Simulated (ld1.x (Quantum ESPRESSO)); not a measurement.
## U (Z = 92): PAW pseudisation with PW91, non-relativistic reference atom.

U, PAW, made with ld1.x (Quantum ESPRESSO) 7.5 (PW91, non-relativistic). Core [Xe] 4f14 5d10, reference 5f3 6s2 6p6 6d1 7s0 7p0 (charge +2). Waves: 6s (bound): rcut 2.25, rcutus 2.95 bohr; 7s (bound, empty): rcut 2.25, rcutus 2.95 bohr; 6p (bound): rcut 2.40, rcutus 2.90 bohr; 7p (bound, empty): rcut 2.40, rcutus 2.90 bohr; 6d (bound): rcut 2.70, rcutus 3.55 bohr; 6d channel at -0.3 Ry: rcut 2.70, rcutus 3.55 bohr; 5f (bound): rcut 0.75, rcutus 0.92 bohr; 5f channel at 1.6 Ry: rcut 0.75, rcutus 0.92 bohr. Local part: all-electron potential smoothed inside 2.05 bohr (lloc = -1). Core correction: a·sin(br)/r model core, default radius (ld1.x builds one for every PAW set, though the input has nlcc=.false.). Augmentation charge: PSQ, inside the norm-conserving radii.

All-electron outer shells of the reference configuration (PW91, non-relativistic, ld1.x):

```csv
shell,level (eV),outermost node (bohr),outermost maximum (bohr)
5p,-203.26,0.43,0.74
5d,-117.33,0.43,0.80
6s,-48.00,0.88,1.53
6p,-34.26,0.93,1.70
5f,-21.91,0.43,0.99
6d,-15.02,1.06,2.21
7s,-12.89,1.98,3.68
7p,-9.87,2.24,4.33
```

Does the potential have ghost states?

Ghost state, extra bound levels that the all-electron valence spectrum of the same l lacks: s at -26.4 eV (p, d not tested). A true bound ghost makes a file unfit for plane-wave use.

Is the overlap operator S = 1 + Σ q|β⟩⟨β| positive definite (Bessel basis up to 400 Ry)?

No: its lowest eigenvalue is -0.448, in the d channel, so the generalised eigenproblem breaks down once the basis is large enough.

Its largest configuration-test error is +18 meV (5f3 6s2 6p6 6d2 7s1 7p0). 1 of 7 tests not solved or not reliable. Not counted: 5f4 6s2 6p6 6d1 7s0 7p0 (solver errors, printed error -3.4 eV).

Its overlap operator is not positive definite in a basis up to 400 Ry (lowest eigenvalue p -0.01, d -0.45), so the file is unfit for use: the generalised eigenproblem breaks down once the basis is large enough, and its test numbers describe a broken file.

Timing: the run behind this took 6.5 s (wall time) on one thread (processor not recorded).
